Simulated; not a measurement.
Yb+, 69 electrons, occupied as [Kr] 4d10 4f14 5p6 6s1 6p2 (not the ground configuration).

Calculated with a radial shooting solver on a logarithmic mesh with Libxc functionals: scalar-relativistic Kohn-Sham, LDA (Slater exchange, VWN5 correlation), spin-polarised, spherical densities, point nucleus; open shells are filled with parallel spins first (spin-orbit coupling, left out, can overturn this in heavy ions).

Energy parts (hartree):
part                       energy
total                 -14046.4369
kinetic                15305.1379
electron-nucleus      -34533.8838
Hartree                 5465.6433
exchange-correlation    -283.3342

Orbitals (lengths in bohr, moments of r in powers of bohr):
| orbital | occ. | eigenvalue (hartree) | <1/r> |
|---|---|---|---|
| 1s up | 1 | -2249.635 | 80.60 |
| 1s down | 1 | -2249.633 | 80.60 |
| 2s up | 1 | -381.8732 | 18.79 |
| 2s down | 1 | -381.8723 | 18.79 |
| 2p up | 3 | -336.7850 | 17.26 |
| 2p down | 3 | -336.7840 | 17.26 |
| 3s up | 1 | -86.66329 | 6.940 |
| 3s down | 1 | -86.66262 | 6.940 |
| 3p up | 3 | -73.07363 | 6.462 |
| 3p down | 3 | -73.07290 | 6.462 |
| 3d up | 5 | -56.50312 | 6.123 |
| 3d down | 5 | -56.50236 | 6.123 |
| 4s up | 1 | -17.68548 | 2.934 |
| 4s down | 1 | -17.68430 | 2.934 |
| 4p up | 3 | -13.22724 | 2.676 |
| 4p down | 3 | -13.22584 | 2.676 |
| 4d up | 5 | -7.35836 | 2.364 |
| 4d down | 5 | -7.35650 | 2.364 |
| 4f up | 7 | -0.93066 | 1.770 |
| 4f down | 7 | -0.92665 | 1.773 |
| 5s up | 0 | -2.81447 | 1.124 |
| 5s down | 0 | -2.80649 | 1.126 |
| 5p up | 3 | -1.75049 | 0.9465 |
| 5p down | 3 | -1.73895 | 0.9507 |
| 5d up | 0 | -0.55680 | 0.6195 |
| 5d down | 0 | -0.52201 | 0.6393 |
| 5f up | 0 | -0.06006 | 0.1715 |
| 5f down | 0 | -0.04392 | 0.1197 |
| 6s up | 1 | -0.54019 | 0.4207 |
| 6s down | 0 | -0.47474 | 0.4240 |
| 6p up | 2 | -0.33858 | 0.3374 |
| 6p down | 0 | -0.27652 | 0.3237 |
| 7p up | 0 | -0.09478 | 0.1542 |
| 7p down | 0 | -0.08441 | 0.1430 |

The highest occupied level is 6p up at -9.213 eV. The configuration is held as typed, so some empty levels lie below it. The density falls to 0.001 e/bohr^3 at r = 5.12 bohr. Spin moment in Bohr magnetons: 3. Summed over all electrons, <r^2> = 71.45 bohr^2, which gives a Langevin (diamagnetic) susceptibility term of -56.6 x 10^-6 cm^3/mol.

Timing: the calculation behind this took 0.31 s of wall time on one thread (processor not recorded).
